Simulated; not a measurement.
Calculated with an electronic-structure code (gas phase, PBE0-D4/def2-TZVP geometries, no zero-point term in ΔE). CCSD(T)/CBS adds triple-zeta CCSD(T) − MP2 to the extrapolated MP2 energy (def2 sets, frozen cores). This one scheme is used for every species. Functionals use def2-TZVPP. Each species was taken in one conformer, which may not be the lowest.

Reaction (ligand exchange at the Si–C bond): `B[SiH](C)CF` + H₂S → `B[SiH](C)S` + `CF`

`B[SiH](C)CF`:

```xyz
13

B     2.023   -0.066   -0.339
Si    0.122   -0.408    0.215
C    -1.069   -0.748   -1.191
C    -0.542    1.015    1.287
F    -0.570    2.191    0.532
H     2.478   -0.493   -1.360
H     2.770    0.536    0.378
H     0.197   -1.599    1.126
H    -0.701   -1.558   -1.824
H    -1.184    0.142   -1.813
H    -2.056   -1.028   -0.815
H     0.092    1.191    2.162
H    -1.561    0.825    1.643
```

H₂S:

Z-matrix (Å, degrees):
```
S
H 1 1.341
H 1 1.341 2 92.3
```

`B[SiH](C)S`:

Cartesian coordinates in Å:
```
B 0.854 0.390 -1.771
Si -0.324 -0.254 -0.277
C 0.493 -0.221 1.409
S -2.109 0.941 -0.301
H 0.450 1.076 -2.662
H 2.002 0.054 -1.809
H -0.663 -1.674 -0.607
H 0.772 0.797 1.687
H -0.182 -0.609 2.175
H 1.395 -0.840 1.402
H -2.688 0.340 0.753
```

`CF`:

```xyz
5

C     0.039    0.040   -0.025
F    -0.834   -0.868    0.531
H     0.476   -0.392   -0.927
H     0.826    0.267    0.698
H    -0.508    0.952   -0.277
```

```tsv
level	ΔE (kcal/mol)
revPBE-D4	-18.9
r2SCAN-D4	-19.3
r2SCANh-D4	-19.6
BHLYP-D4	-19.7
PBE0	-19.5
CCSD/def2-TZVPP	-18.6
CCSD(T)/def2-TZVPP	-18.7
HF/CBS(def2)	-20.2
```

(1) What does CCSD(T)/CBS give? (Best estimate.)

(2) What do rigid-rotor, harmonic-oscillator terms from PBE0-D4/def2-TZVP frequencies (298.15 K, 1 bar) make of the CCSD(T)/CBS value? (An estimate is asked.)

Largest T1 diagnostic among the species: 0.011.

Results:

(1) The program gave: -19.3 kcal/mol. The listed levels differ from it by 0.4, 0.0, -0.3, -0.4, -0.2, 0.7, 0.6, -0.9 kcal/mol.

(2) The program gave: ΔZPE = +2.5 kcal/mol, ΔH = -17.2 kcal/mol, ΔS = 1 J/(mol·K), ΔG = -17.2 kcal/mol.

At CCSD(T), def2-SVP lies +1.9 kcal/mol from the extrapolated value and def2-TZVPP +0.6 kcal/mol. Leaving LDA and LC-ωPBE aside and taking each functional with its dispersion term where it has one, the values, not all of them listed here, spread over 2.3 kcal/mol, from PBE-QIDH to CAM-B3LYP-D4. LDA lies +1.0 kcal/mol from PBE without D4. From BLYP to BHLYP (50 % exact exchange), in def2-TZVPP and without D4, ΔE moves by −1.4 kcal/mol.

CCSD(T)/CBS has its own doubt, a few kJ/mol and more with outer-core shells, so smaller differences from it don't rank the levels.

Wall times of runs on species here (3 to 13 atoms): revPBE-D4/def2-TZVPP single point (4 runs), 0.15 to 5.5 s each; PBE0-D4/def2-TZVPP single point (4 runs), 0.25 to 8.5 s each; r2SCAN-D4/def2-TZVPP single point (4 runs), 0.45 to 13 s each; CCSD(T)/def2-SVP single point (4 runs), 0.15 to 8 s each; PBE0-D4/def2-TZVP relaxation (4 runs), 0.6 s to 1.8 min each; CCSD(T)/def2-TZVPP single point (4 runs), 0.3 s to 13 min each. They ran on 2 to 4 threads of Arm Neoverse N1 or Arm Neoverse V1 (where recorded). Some hosts were shared, and the program was a development build.
